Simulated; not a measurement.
Isoelectronic series with 11 electrons, each ion in its NIST ground configuration. All-electron calculation, scalar-relativistic Kohn-Sham, PBE, spin-polarised, spherical densities, finite nucleus; open shells are filled with parallel spins first (spin-orbit coupling, left out, can overturn this in heavy ions); Fermi nuclear charge, rms radius of each element as measured or else 0.836 A^(1/3) + 0.57 fm. Program: a radial shooting solver on a logarithmic mesh with Libxc functionals. Total energies (hartree) and mean radii <r> (bohr) (* marks an orbital that is empty in some or all of the ions):

Tc32+: configuration [Ne] 3s1; E (hartree) -3479.22390; 3p down* 0.3423; 3p up* 0.3434; 3s down* 0.3545; 3s up 0.3553; 2p down 0.1275; 2p up 0.1276; 2s down 0.1468
Sb40+: configuration [Ne] 3s1; E (hartree) -5026.60123; 3p down* 0.2784; 3p up* 0.2790; 3s down* 0.2884; 3s up 0.2889; 2p down 0.1048; 2p up 0.1048; 2s down 0.1204
Pr48+: configuration [Ne] 3s1; E (hartree) -6889.9784; 3p down* 0.2339; 3p up* 0.2343; 3s down* 0.2417; 3s up 0.2421; 2p down 0.08865; 2p up 0.08868; 2s down 0.1013
Ho56+: configuration [Ne] 3s1; E (hartree) -9091.9159; 3p down* 0.2011; 3p up* 0.2014; 3s down* 0.2068; 3s up 0.2070; 2p down 0.07654; 2p up 0.07656; 2s down 0.08668
Re64+: configuration [Ne] 3s1; E (hartree) -11662.0054; 3p down* 0.1758; 3p up* 0.1761; 3s down* 0.1794; 3s up 0.1796; 2p down 0.06708; 2p up 0.06710; 2s down 0.07510
Bi72+: configuration [Ne] 3s1; E (hartree) -14639.2216; 3p down* 0.1557; 3p up* 0.1559; 3s down* 0.1573; 3s up 0.1574; 2p down 0.05947; 2p up 0.05948; 2s down 0.06558
Pa80+: configuration [Ne] 3s1; E (hartree) -18075.8186; 3p down* 0.1393; 3p up* 0.1394; 3s down* 0.1388; 3s up 0.1389; 2p down 0.05320; 2p up 0.05321; 2s down 0.05754
Es88+: configuration [Ne] 3s1; E (hartree) -22043.9319; 3p down* 0.1256; 3p up* 0.1257; 3s down* 0.1230; 3s up 0.1231; 2p down 0.04792; 2p up 0.04793; 2s down 0.05056
Bh96+: configuration [Ne] 3s1; E (hartree) -26645.9733; 3p down* 0.1139; 3p up* 0.1140; 3s down* 0.1091; 3s up 0.1091; 2p down 0.04341; 2p up 0.04342; 2s down 0.04436

Run times: 9 timed runs behind this needed 0.07 to 0.08 s of wall time each (median 0.07 s), on one thread (processor not recorded).
